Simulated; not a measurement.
The numbers below are computed, except where a source is named.
Hg IV, configuration [Kr] 4d10 4f14 5s1.5 5p6 5d9 6p0.5 (fractional occupations, a model configuration).

Level of theory: Dirac Kohn-Sham, OLYP, spin-unpolarised, spherical densities, finite nucleus; open shells fill j = l - 1/2 first; Fermi nuclear charge, rms radius 5.4648 fm (a radial shooting solver on a logarithmic mesh with Libxc functionals).

Energy parts (hartree):
part                       energy
total                 -19659.5237
kinetic                22661.8228
electron-nucleus      -49472.8690
Hartree                 7530.9475
exchange-correlation    -379.4250

Orbitals (lengths in bohr, moments of r in powers of bohr; <r^-3> diverges for s and p1/2; r(90%) holds 90 % of the orbital's charge):
| orbital | occ. | eigenvalue (hartree) | <r^-3> | r(90%) | small-component weight |
|---|---|---|---|---|---|
| 1s1/2 | 2 | -3051.268 | - | 0.0304 | 9.25e-02 |
| 2s1/2 | 2 | -541.8511 | - | 0.109 | 2.13e-02 |
| 2p1/2 | 2 | -520.1380 | - | 0.0950 | 2.14e-02 |
| 2p3/2 | 4 | -448.5817 | 21440 | 0.107 | 1.89e-02 |
| 3s1/2 | 2 | -129.7252 | - | 0.265 | 7.12e-03 |
| 3p1/2 | 2 | -119.9065 | - | 0.257 | 7.07e-03 |
| 3p3/2 | 4 | -104.0505 | 5011 | 0.279 | 6.36e-03 |
| 3d3/2 | 4 | -87.74696 | 877.6 | 0.252 | 6.25e-03 |
| 3d5/2 | 6 | -84.34453 | 724.0 | 0.258 | 6.06e-03 |
| 4s1/2 | 2 | -29.65887 | - | 0.573 | 2.43e-03 |
| 4p1/2 | 2 | -25.44148 | - | 0.582 | 2.33e-03 |
| 4p3/2 | 4 | -21.60659 | 1216 | 0.631 | 2.06e-03 |
| 4d3/2 | 4 | -14.69964 | 191.8 | 0.659 | 1.86e-03 |
| 4d5/2 | 6 | -13.98320 | 154.6 | 0.675 | 1.79e-03 |
| 5s1/2 | 1.5 | -5.74457 | - | 1.28 | 6.31e-04 |
| 4f5/2 | 6 | -5.07966 | 32.93 | 0.763 | 1.42e-03 |
| 4f7/2 | 8 | -4.92430 | 31.26 | 0.773 | 1.40e-03 |
| 5p1/2 | 2 | -4.34008 | - | 1.39 | 5.48e-04 |
| 5p3/2 | 4 | -3.65023 | 215.5 | 1.52 | 4.66e-04 |
| 5d3/2 | 4 | -1.71383 | 22.20 | 1.99 | 2.93e-04 |
| 5d5/2 | 5 | -1.63293 | 17.51 | 2.06 | 2.77e-04 |
| 6p1/2 | 0.5 | -0.97630 | - | 3.75 | 8.37e-05 |
| 6p3/2 | 0 | -0.89193 | 26.34 | 4.07 | 7.04e-05 |

The highest occupied level is 6p1/2 at -26.566 eV. The density falls to 0.001 e/bohr^3 at r = 3.51 bohr. Summed over all electrons, <r^2> = 39.62 bohr^2, which gives a Langevin (diamagnetic) susceptibility term of -31.4 x 10^-6 cm^3/mol.

The calculation behind this needed 0.23 s of wall time on one thread (processor not recorded).
